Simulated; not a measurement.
The francium ion Fr24+, configuration [Kr] 4d10 4f14 5s2 5d1 (not the ground configuration).

Method: non-relativistic Kohn-Sham, BLYP, spin-unpolarised, spherical densities, point nucleus; relativity is left out, which matters for an element this heavy; computed with a radial shooting solver on a logarithmic mesh with Libxc functionals.

Energy parts (eV):
| part | energy |
|---|---|
| total | -605429.31 |
| kinetic | 605338.24 |
| electron-nucleus | -1399633.59 |
| Hartree | 199111.50 |
| exchange-correlation | -10245.46 |

Orbitals (lengths in bohr, moments of r in powers of bohr; r(90%) holds 90 % of the orbital's charge):
[
 {"orbital": "1s", "occ.": "2", "eigenvalue (eV)": "-90018.05", "r(90%)": "0.0309"},
 {"orbital": "2s", "occ.": "2", "eigenvalue (eV)": "-15895.89", "r(90%)": "0.112"},
 {"orbital": "2p", "occ.": "6", "eigenvalue (eV)": "-15368.89", "r(90%)": "0.0992"},
 {"orbital": "3s", "occ.": "2", "eigenvalue (eV)": "-4342.538", "r(90%)": "0.265"},
 {"orbital": "3p", "occ.": "6", "eigenvalue (eV)": "-4088.042", "r(90%)": "0.257"},
 {"orbital": "3d", "occ.": "10", "eigenvalue (eV)": "-3613.153", "r(90%)": "0.232"},
 {"orbital": "4s", "occ.": "2", "eigenvalue (eV)": "-1464.523", "r(90%)": "0.556"},
 {"orbital": "4p", "occ.": "6", "eigenvalue (eV)": "-1349.318", "r(90%)": "0.562"},
 {"orbital": "4d", "occ.": "10", "eigenvalue (eV)": "-1135.509", "r(90%)": "0.572"},
 {"orbital": "4f", "occ.": "14", "eigenvalue (eV)": "-841.9024", "r(90%)": "0.581"},
 {"orbital": "5s", "occ.": "2", "eigenvalue (eV)": "-685.5741", "r(90%)": "1.05"},
 {"orbital": "5p", "occ.": "0", "eigenvalue (eV)": "-637.7460", "r(90%)": "1.08"},
 {"orbital": "5d", "occ.": "1", "eigenvalue (eV)": "-552.0433", "r(90%)": "1.15"},
 {"orbital": "6s", "occ.": "0", "eigenvalue (eV)": "-405.4023", "r(90%)": "1.72"}
]

The highest occupied level is 5d at -552.04 eV. The configuration is held as typed, so some empty levels lie below it. The electron density at the nucleus is 4.746e+05 e/bohr^3.

Cost: the run behind this needed 0.15 s of wall time on one thread (processor not recorded).
